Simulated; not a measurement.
# Worked example: C2H2FI + CHF2 → C2H2I + CHF3

Gas-phase species: C2H2FI `F/C=C/I`, singlet; CHF2 (difluoromethyl radical) `F[CH]F`, doublet; C2H2I `[H]/[C]=C\I`, doublet; CHF3 (trifluoromethane) `FC(F)F`, singlet. A radical takes F: the energy is the difference in strength between two C–F bonds in different surroundings.

Shapes, held fixed at every level: PBE0-D4/def2-TZVP. Programs: an electronic-structure code. The zero-point and thermal change to 298 K, harmonic and unscaled (PBE0-D4/def2-TZVP), is -2.0 kJ/mol.

At B2PLYP/def2-TZVPP; 1 Eh = 2625.50 kJ/mol:

| species | energy (Eh) |
| --- | --- |
| C2H2FI | -474.714054 |
| CHF2 | -238.284099 |
| C2H2I | -374.805192 |
| CHF3 | -338.204190 |

Q: Work out ΔH(298 K) of the reaction at this level.

A: 
1. Products less reactants: (-374.805192) + (-338.204190) − [(-474.714054) + (-238.284099)] = -0.011229 Eh = -29.5 kJ/mol.
2. With the thermal change: -29.5 + (-2.0) = -31.5 kJ/mol.

Other levels give -59.1 (HF/def2-SVP) to -29.1 kJ/mol (PBE0-D4/def2-TZVPP). No measured value is set beside it here. Spin contamination: C2H2I (⟨S²⟩ up to 0.98). Open shells run unrestricted. For atoms past krypton def2 sets carry core potentials with scalar relativity. Outer-core shells of I are correlated, in sets that cover them unevenly.

Timing: 32 timed runs behind this (inputs of 4 to 6 atoms) needed 0.35 to 81 s of wall time each (median 2.5 s), on 2 to 4 threads of Arm Neoverse V2 (where recorded). For example: PBE0-D4/def2-TZVPP single point (4 runs), 0.65 to 2.8 s each; PBE0-D4/def2-TZVP vibrational analysis (4 runs), 11 to 81 s each. Each time covers all that its run computed. Some hosts were shared, and the program was a development build.
